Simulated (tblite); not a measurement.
Parent: `[CH3:1][O:2][C@@H:3]1[CH2:4][C@@H:5]1[SiH3:6]` with C1–O2–C3–C4 -79°, C4H10OSi.

Computed geometry: GFN2-xTB, gas phase. One conformer each, not checked by frequencies here.

```tsv
coordinate of the parent	value
C1–O2	1.407 Å
O2–C3	1.395 Å
C3–C4	1.498 Å
C4–C5	1.506 Å
C5–Si6	1.886 Å
C3–C5	1.492 Å
C1–O2–C3	113.9°
O2–C3–C4	119.2°
O2–C3–C5	114.5°
C4–C3–C5	60.5°
C3–C4–C5	59.6°
C4–C5–Si6	118.6°
C3–C5–C4	59.9°
C3–C5–Si6	113.9°
```

**Question.** How does the shared frame change in `[CH3:1][O:2][C@@H:3]1[C@@H:4]([F:5])[C@@H:6]1[SiH3:7]` with C1–O2–C3–C4 156°, C4H9FOSi? Atoms pair as C1 = C1, O2 = O2, C3 = C3, C4 = C4, C5 = C6, Si6 = Si7 (parent first).

**Answer.** 
```tsv
parent	relative	value in the relative	change
C1–O2	C1–O2	1.411 Å	+0.004
O2–C3	O2–C3	1.389 Å	-0.006
C3–C4	C3–C4	1.487 Å	-0.011
C4–C5	C4–C6	1.498 Å	-0.008
C5–Si6	C6–Si7	1.885 Å	-0.001
C3–C5	C3–C6	1.514 Å	+0.022
C1–O2–C3	C1–O2–C3	112.9°	-1.0
O2–C3–C4	O2–C3–C4	117.2°	-2.0
O2–C3–C5	O2–C3–C6	120.2°	+5.7
C4–C3–C5	C4–C3–C6	59.9°	-0.6
C3–C4–C5	C3–C4–C6	60.9°	+1.3
C4–C5–Si6	C4–C6–Si7	118.3°	-0.3
C3–C5–C4	C3–C6–C4	59.2°	-0.7
C3–C5–Si6	C3–C6–Si7	121.1°	+7.2
```

Of the parent's bonds, C3–C5 changes most (+0.022 Å). Bonds of the relative outside the shared frame: C4–F5 1.365 Å. Point group C1 → C1.

**Question.** How does the shared frame change in `[CH3:1][O:2][C@@H:3]1[C@@H:4]([SiH3:5])[C@@H:6]1[CH2:7][Cl:8]` with C1–O2–C3–C4 -83°, C4–C6–C7–Cl8 77°, C5H11ClOSi? Atoms pair as C1 = C1, O2 = O2, C3 = C3, C4 = C6, C5 = C4, Si6 = Si5 (parent first).

**Answer.** 
| parent | relative | value in the relative | change |
| --- | --- | --- | --- |
| C1–O2 | C1–O2 | 1.410 Å | +0.003 |
| O2–C3 | O2–C3 | 1.391 Å | -0.004 |
| C3–C4 | C3–C6 | 1.498 Å | 0.000 |
| C4–C5 | C6–C4 | 1.511 Å | +0.005 |
| C5–Si6 | C4–Si5 | 1.881 Å | -0.005 |
| C3–C5 | C3–C4 | 1.507 Å | +0.015 |
| C1–O2–C3 | C1–O2–C3 | 112.6° | -1.3 |
| O2–C3–C4 | O2–C3–C6 | 118.1° | -1.1 |
| O2–C3–C5 | O2–C3–C4 | 119.7° | +5.2 |
| C4–C3–C5 | C6–C3–C4 | 60.4° | -0.1 |
| C3–C4–C5 | C3–C6–C4 | 60.1° | +0.5 |
| C4–C5–Si6 | C6–C4–Si5 | 121.2° | +2.6 |
| C3–C5–C4 | C3–C4–C6 | 59.5° | -0.4 |
| C3–C5–Si6 | C3–C4–Si5 | 121.5° | +7.6 |

Of the parent's bonds, C3–C5 changes most (+0.015 Å). Bonds of the relative outside the shared frame: C6–C7 1.499, C7–Cl8 1.790 Å. Point group C1 → C1.

**Question.** How does the shared frame change in `[CH3:1][O:2][C@@H:3]1[C@H:4]([SiH3:5])[C@@H:6]1[O:7][CH3:8]` with C1–O2–C3–C4 141°, C4–C6–O7–C8 82°, C5H12O2Si? Atoms pair as C1 = C1, O2 = O2, C3 = C3, C4 = C6, C5 = C4, Si6 = Si5 (parent first).

**Answer.** 
```
   parent   relative  value in the relative  change
    C1–O2      C1–O2                1.412 Å  +0.005
    O2–C3      O2–C3                1.388 Å  -0.007
    C3–C4      C3–C6                1.501 Å  +0.003
    C4–C5      C6–C4                1.507 Å  +0.001
   C5–Si6     C4–Si5                1.889 Å  +0.003
    C3–C5      C3–C4                1.497 Å  +0.005
 C1–O2–C3   C1–O2–C3                 114.4°    +0.5
 O2–C3–C4   O2–C3–C6                 120.3°    +1.1
 O2–C3–C5   O2–C3–C4                 113.5°    -1.0
 C4–C3–C5   C6–C3–C4                  60.3°    -0.2
 C3–C4–C5   C3–C6–C4                  59.7°    +0.1
C4–C5–Si6  C6–C4–Si5                 117.5°    -1.1
 C3–C5–C4   C3–C4–C6                  60.0°    +0.1
C3–C5–Si6  C3–C4–Si5                 110.3°    -3.6
```

Of the parent's bonds, O2–C3 changes most (-0.007 Å). Bonds of the relative outside the shared frame: C6–O7 1.390, O7–C8 1.409 Å. Point group C1 → C1.

**Question.** How does the shared frame change in `[CH3:1][O:2][C@@H:3]1[C@H:4]([SiH3:5])[C@H:6]1[CH2:7][F:8]` with C1–O2–C3–C4 -87°, C4–C6–C7–F8 36°, C5H11FOSi? Atoms pair as C1 = C1, O2 = O2, C3 = C3, C4 = C6, C5 = C4, Si6 = Si5 (parent first).

**Answer.** 
| parent | relative | value in the relative | change |
| --- | --- | --- | --- |
| C1–O2 | C1–O2 | 1.408 Å | +0.001 |
| O2–C3 | O2–C3 | 1.391 Å | -0.004 |
| C3–C4 | C3–C6 | 1.491 Å | -0.007 |
| C4–C5 | C6–C4 | 1.509 Å | +0.003 |
| C5–Si6 | C4–Si5 | 1.881 Å | -0.005 |
| C3–C5 | C3–C4 | 1.509 Å | +0.017 |
| C1–O2–C3 | C1–O2–C3 | 112.9° | -1.0 |
| O2–C3–C4 | O2–C3–C6 | 117.3° | -1.9 |
| O2–C3–C5 | O2–C3–C4 | 120.4° | +5.9 |
| C4–C3–C5 | C6–C3–C4 | 60.4° | -0.1 |
| C3–C4–C5 | C3–C6–C4 | 60.4° | +0.8 |
| C4–C5–Si6 | C6–C4–Si5 | 119.0° | +0.4 |
| C3–C5–C4 | C3–C4–C6 | 59.2° | -0.7 |
| C3–C5–Si6 | C3–C4–Si5 | 121.1° | +7.2 |

Of the parent's bonds, C3–C5 changes most (+0.017 Å). Bonds of the relative outside the shared frame: C6–C7 1.509, C7–F8 1.374 Å. Point group C1 → C1.

**Question.** How does the shared frame change in `[CH3:1][O:2][C@@H:3]1[C@@H:4]([SiH3:5])[C@@H:6]1[C:7]#[N:8]` with C1–O2–C3–C4 152°, C5H9NOSi? Atoms pair as C1 = C1, O2 = O2, C3 = C3, C4 = C6, C5 = C4, Si6 = Si5 (parent first).

**Answer.** 
```
   parent   relative  value in the relative  change
    C1–O2      C1–O2                1.411 Å  +0.004
    O2–C3      O2–C3                1.381 Å  -0.014
    C3–C4      C3–C6                1.522 Å  +0.024
    C4–C5      C6–C4                1.521 Å  +0.015
   C5–Si6     C4–Si5                1.885 Å  -0.001
    C3–C5      C3–C4                1.489 Å  -0.003
 C1–O2–C3   C1–O2–C3                 113.9°     0.0
 O2–C3–C4   O2–C3–C6                 120.7°    +1.5
 O2–C3–C5   O2–C3–C4                 117.8°    +3.3
 C4–C3–C5   C6–C3–C4                  60.7°    +0.2
 C3–C4–C5   C3–C6–C4                  58.6°    -1.0
C4–C5–Si6  C6–C4–Si5                 120.0°    +1.4
 C3–C5–C4   C3–C4–C6                  60.8°    +0.9
C3–C5–Si6  C3–C4–Si5                 121.3°    +7.4
```

Of the parent's bonds, C3–C4 changes most (+0.024 Å). Bonds of the relative outside the shared frame: C6–C7 1.415, C7≡N8 1.146 Å. Point group C1 → C1.

Timing: 6 timed runs behind this (GFN2-xTB geometry optimisation; inputs of 16 to 20 atoms) needed 0.41 to 1.5 s of wall time each (median 1.2 s), on one thread of Arm Neoverse N1 or Arm Neoverse V2. The hosts were shared, so the times are rough.
